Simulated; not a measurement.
Reactions of `N=C[SiH2]F`.

Gas-phase electronic energies from the program, PBE0-D4/def2-TZVP geometries. CCSD(T)/CBS is the MP2 limit (def2-TZVPP, def2-QZVPP) plus CCSD(T) − MP2 in def2-TZVPP, frozen cores. This one scheme is used for every species. Double bonds are as drawn, so ΔE can hold a change between cis and trans. DFT in def2-TZVPP. For Br outer-core shells are correlated without core-valence functions, which leaves a few kJ/mol of doubt a bond. Scalar relativity is left out up to krypton. One conformer a species, not always the lowest.

| reaction | CCSD(T)/CBS(def2) (eV) |
| --- | --- |
| `N=C[SiH2]F` + `[SiH3]S` → `F[SiH2]S[SiH3]` + `C=N` | -0.84 |
| `N=C[SiH2]F` + `C/C=N/C` → `N=C[SiH3]` + `C/C=N/CF` | 2.16 |
| `N=C[SiH2]F` + `BO` → `BO[SiH2]F` + `C=N` | ? |
| `N=C[SiH2]F` + `CN[SiH](O)O` → `CN([SiH2]F)[SiH](O)O` + `C=N` | -0.88 |
| `N=C[SiH2]F` + `N=C=O` → `O=C=N[SiH2]F` + `C=N` | ? |
| `N=C[SiH2]F` + `OCO` → `OCO[SiH2]F` + `C=N` | -1.20 |
| `N=C[SiH2]F` + `CBr` → `N=C[SiH2]CBr` + H–F | 1.36 |
| `N=C[SiH2]F` + `NC(F)OCF` → `NC(F)O[SiH2]F` + `N=CCF` | ? |
| `N=C[SiH2]F` + ethanol → `N=C[SiH2]O` + `CCF` | 0.26 |
| `N=C[SiH2]F` + `BO` → `BOC=N` + `F[SiH3]` | 0.27 |

Question: Fill in the missing values. (Best estimate.)

Answer: The calculation gave: `N=C[SiH2]F` + `BO` → `BO[SiH2]F` + `C=N`: -1.17 eV; `N=C[SiH2]F` + `N=C=O` → `O=C=N[SiH2]F` + `C=N`: -1.16 eV; `N=C[SiH2]F` + `NC(F)OCF` → `NC(F)O[SiH2]F` + `N=CCF`: -1.51 eV.

Largest T1 diagnostic: 0.018, for `N=C=O`.

Wall times of runs on species here (2 to 15 atoms): PBE0-D4/def2-TZVPP single point (26 runs), 0.15 to 15 s each on 2 to 4 threads, plus one NVIDIA H100 GPU for one of the runs; PBE0-D4/def2-TZVP vibrational analysis (20 runs), 1.2 s to 8.5 min each on 2 to 4 threads. They ran on various AMD EPYC, Arm Neoverse and Intel Xeon processors (where recorded). Some hosts and some GPUs were shared, and the program was a development build.
